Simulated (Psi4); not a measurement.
AuCl, charge +1, doublet, geometry from GFN2-xTB (such geometries of metal compounds can be far from the true shape) (the multiplicity is a formal guess) (core potentials on Au).

The Psi4 input:
```
memory 2 GB

molecule mol {
1 2
  Au   -0.000000   -0.000000   -0.394690
  Cl    0.000000    0.000000    1.834149
}

set basis def2-svp
set reference uks

energy('b3lyp')
print_variables()
```

Q: What does this run give for the nuclear repulsion energy, <S^2>, number of basis functions, total energy?

A: 
```json
{
  "nuclear_repulsion_energy": "76.6876 Eh",
  "<S^2>": "0.754",
  "number_of_basis_functions": "50",
  "total_energy": "-595.4726 Eh"
}
```

These values belong to the state on which the SCF converged, which isn't shown to be the lowest.
